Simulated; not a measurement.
trans-PdMe2(CNMe)2 (C6H12N2Pd), relaxed as a singlet with RKS PBE-D4/def2-SVP, starting from the GFN2-xTB geometry. Force threshold 0.02 eV/Å.

In the def2 sets Pd takes a core potential; there is no spin–orbit coupling. The relaxation made no stability test and no search for a lower SCF solution.

Start:

```xyz
21

Pd   -0.0021   -0.0038    0.0484
C     0.4595   -2.1159   -0.1216
H     0.5700   -2.3356   -1.1966
H    -0.3238   -2.7753    0.2698
H     1.3988   -2.3977    0.3695
C    -1.8432   -0.3987    0.0506
N    -2.9835   -0.6399    0.0380
C    -4.3457   -0.9289    0.0193
H    -4.5282   -1.7931   -0.6229
H    -4.8986   -0.0679   -0.3625
H    -4.6819   -1.1543    1.0331
C    -0.4574    2.1152    0.1199
H    -0.5016    2.4694   -0.9235
H     0.3054    2.7100    0.6368
H    -1.4223    2.3459    0.5866
C     1.8398    0.3918    0.0410
N     2.9795    0.6359    0.0237
C     4.3410    0.9282    0.0009
H     4.5018    1.8885   -0.4939
H     4.8754    0.1450   -0.5410
H     4.7170    0.9812    1.0244
```

| step | energy (eV) | largest force component (eV/Å) | SCF passes |
| --- | --- | --- | --- |
| 1 | -12857.8446 | 1.343 | 25 |
| 2 | -12857.9935 | 0.256 | 22 |
| 3 | -12858.0015 | 0.210 | 23 |
| 4 | -12858.0060 | 0.057 | 23 |
| 5 | -12858.0061 | 0.016 | 16 |

Force components are those of the run's own axes.

End:

```csv
atom,x (Å),y (Å),z (Å)
Pd1,-0.0018,-0.0018,0.0167
C2,0.4527,-2.0948,-0.1185
H3,0.5784,-2.3551,-1.1915
H4,-0.3582,-2.7233,0.3010
H5,1.3930,-2.3427,0.4141
C6,-1.8855,-0.4059,0.0209
N7,-3.0434,-0.6523,0.0192
C8,-4.4199,-0.9457,0.0138
H9,-4.6286,-1.8253,-0.6298
H10,-5.0026,-0.0818,-0.3680
H11,-4.7678,-1.1752,1.0421
C12,-0.4510,2.0941,0.1205
H13,-0.5008,2.4908,-0.9163
H14,0.3317,2.6533,0.6717
H15,-1.4247,2.2846,0.6149
C16,1.8828,0.4030,0.0111
N17,3.0404,0.6507,0.0042
C18,4.4165,0.9457,-0.0062
H19,4.6030,1.9212,-0.5014
H20,4.9807,0.1596,-0.5496
H21,4.8053,1.0009,1.0315
```

By distances, no bond broke or formed. The bond that changes most is Pd1–C16, from 1.88 to 1.93 Å (atoms count from 1).

No frequencies were taken in this run, so the end may be a saddle point.

Run time 6.5 s (4 threads of Intel Xeon 6975P-C on a shared host).
